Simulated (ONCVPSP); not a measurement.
## Po (Z = 84): ONCV pseudisation with LDA (Perdew-Zunger), scalar-relativistic reference atom.

```json
{"Element": "Po", "Generator": "ONCVPSP 4.0.1", "Type": "optimised norm-conserving Vanderbilt (ONCV)", "Functional": "LDA (Perdew-Zunger)", "Relativity": "scalar-relativistic", "Frozen core": "[Xe] 4f14 5d10", "Valence charge": "6", "Reference configuration": "6s2 6p4", "Partial waves": "6s: rc 1.80 bohr, ncon 5, nbas 8, qcut 4.1 1/bohr, 2 projectors, debl 2.7 Ha; 6p: rc 1.85 bohr, ncon 5, nbas 9, qcut 4.6 1/bohr, 1 projector; d scattering state at 0.39 Ha: rc 1.40 bohr, ncon 4, nbas 8, qcut 7.8 1/bohr, 1 projector", "Local potential": "polynomial inside 1.05 bohr (lpopt 5, dvloc0 -1 Ha)", "Core correction": "Teter function, fcfact 4.25, rcfact 1.2"}
```

All-electron outer shells of the reference configuration (LDA (Perdew-Zunger), scalar-relativistic, ld1.x):

```
shell  level (eV)  outermost node (bohr)  outermost maximum (bohr)
   5p     -106.27                   0.47                      0.83
   5d      -33.33                   0.50                      0.99
   6s      -17.20                   0.96                      1.79
   6p       -5.82                   1.11                      2.30
```

Q: Does this generation succeed?

A: No. ONCVPSP 4.0.1 stopped with "ERROR pspot: first pseudo wave function has node, program will stop": the optimised pseudo-wave of the first projector has a node, so the radial equation cannot be inverted for a potential. It happened in the s channel.

The ONCVPSP run behind this lasted 0.19 s of wall time on one thread (processor not recorded).
